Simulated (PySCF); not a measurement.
Identify the unknown among the candidates.

All candidates are C6H7N.

| technique | computed result |
| --- | --- |
| 13C NMR | chemical shifts (computed TMS as zero) by class: 180.6 (1 C), 93.1 (1 C), 76.0 (1 C), 48.7 (1 C), 48.6 (1 C), 15.4 (1 C) ppm [GIAO PBE0/pcSseg-1] |
| Dipole | 1.84 D [PBE0/def2-SVPD] |
| Rotational structure | rotational constants A, B, C: 7.965, 1.606, 1.513 GHz [GFN2-xTB] |
| Triplet | lowest triplet excitation (Tamm–Dancoff): 4.34 eV [TDA PBE0/def2-SVPD] |
| UV, first state | lowest singlet excitation: 5.07 eV (244 nm, f = 0.002) [TDDFT PBE0/def2-SVPD] |
| 1H NMR | chemical shifts (computed TMS as zero) by class: 10.72 (1 H), 3.31 (1 H), 3.18 (1 H), 3.02 (1 H), 2.90 (1 H), 2.86 (1 H), 1.65 (1 H) ppm [GIAO PBE0/pcSseg-1] |

Electronic properties: PySCF, gas phase, density fitting. Levels stand in brackets. Isolated species at its GFN2-xTB geometry, gas phase. NMR classes are plain means over equivalent atoms (diastereotopic ones count apart unless rotation or inversion swaps them), as if these changed places fast.

**Question.** Which candidate is it?
A. `C#CC1CC(=N)C1`
B. `N#CCC=C1CC1`
C. `C#CCCCC#N`
D. `C=C1CC[C@H]1C#N`
E. `[H]/N=C\C=C=C=CC`

**Answer.** A. It is `C#CC1CC(=N)C1`. Numbering: `[CH:1]#[C:2][CH:3]1[CH2:4][C:5](=[NH:6])[CH2:7]1`. Its formula, C6H7N, gives 4 degrees of unsaturation: 1 ring and 3 π bonds in the structure found. 6 carbons fall into 6 classes; from least to most shielded: imine carbon [C5] (180.6 ppm), alkyne carbon [C2] (93.1 ppm), terminal alkyne carbon [C1] (76.0 ppm), four-membered-ring carbon [C4] (48.7 ppm), four-membered-ring carbon [C7] (48.6 ppm), propargylic carbon [C3] (15.4 ppm). Hydrogen classes from least to most shielded: 1 H on an imine nitrogen, N6 (10.72 ppm), 1 H on a four-membered-ring carbon, C7 (3.31 ppm), 1 H on a four-membered-ring carbon, C7 (3.18 ppm), 1 H on a four-membered-ring carbon, C4 (3.02 ppm), 1 H on a four-membered-ring carbon, C4 (2.90 ppm), 1 H on a propargylic carbon, C3 (2.86 ppm), 1 H on a terminal alkyne carbon, C1 (1.65 ppm). S1 is mainly HOMO→LUMO (weight 0.95); the largest Löwdin shares of the orbital it empties are 0.50 on the imine nitrogen, 0.13 on the imine carbon, 0.10 on a four-membered-ring carbon and 0.07 on the N–H hydrogen, of the orbital it fills 0.31 on the imine carbon, 0.28 on the imine nitrogen and 0.08 on each of 2 atoms of one kind (four-membered-ring carbon). By its constants the optimised geometry is an asymmetric top.

The others, at the same levels:
- `C#CCCCC#N` fails: its computed 13C shifts are 123.9 (1 C), 87.6 (1 C), 77.0 (1 C), 30.2 (1 C), 19.0 (1 C), 15.7 (1 C) ppm, 1H shifts are 2.65 (2 H), 2.61 (2 H), 1.73 (2 H), 1.46 (1 H) ppm and rotational constant A is 5.081 GHz (against 7.965 GHz).
- `C=C1CC[C@H]1C#N` fails: its computed 13C shifts are 151.4 (1 C), 125.1 (1 C), 121.0 (1 C), 30.6 (1 C), 29.1 (1 C), 22.8 (1 C) ppm, 1H shifts are 5.68 (1 H), 5.54 (1 H), 3.49 (1 H), 3.07 (1 H), 2.89 (1 H), 2.39 (1 H), 2.31 (1 H) ppm and rotational constant A is 4.237 GHz (against 7.965 GHz).
- `N#CCC=C1CC1` fails: its computed 13C shifts are 135.6 (1 C), 121.9 (1 C), 117.4 (1 C), 22.7 (1 C), 6.3 (1 C), 4.4 (1 C) ppm, 1H shifts are 6.13 (1 H), 3.14 (2 H), 1.26 (2 H), 1.16 (2 H) ppm and lowest singlet excitation is 6.71 eV (185 nm, f = 0.004) (against 5.07 eV).
- `[H]/N=C\C=C=C=CC` fails: its computed 13C shifts are 186.4 (1 C), 171.3 (1 C), 171.1 (1 C), 125.2 (1 C), 111.8 (1 C), 24.9 (1 C) ppm, 1H shifts are 10.94 (1 H), 8.10 (1 H), 6.24 (1 H), 5.83 (1 H), 2.26 (3 H) ppm and lowest singlet excitation is 3.69 eV (336 nm, f = 0.001) (against 5.07 eV).

Each candidate is one conformer, not necessarily the lowest. Dipoles, sizes and rotational constants follow the conformer. The torsions of the flexible species, by atom-mapped SMILES:
- `[CH:1]#[C:2][CH2:3][CH2:4][CH2:5][C:6]#[N:7]`: C2–C3–C4–C5 65°, C3–C4–C5–C6 66°
- `[N:1]#[C:2][CH2:3][CH:4]=[C:5]1[CH2:6][CH2:7]1`: C2–C3–C4–C5 119°
- `[H]/[N:7]=[CH:6]\[CH:5]=[C:4]=[C:3]=[CH:2][CH3:1]`: C4–C5–C6–N7 180°

Wall times with 14 atoms in the input: PBE0/pcSseg-1 NMR shielding (5 runs), 13 to 35 s each; TDDFT PBE0/def2-SVPD (3 runs), 20 to 46 s each. They ran on one thread of various Arm Neoverse and Intel Xeon processors (where recorded). The times give a sense of scale, and aren't a controlled comparison. Some hosts were shared with other jobs, which can slow a run.
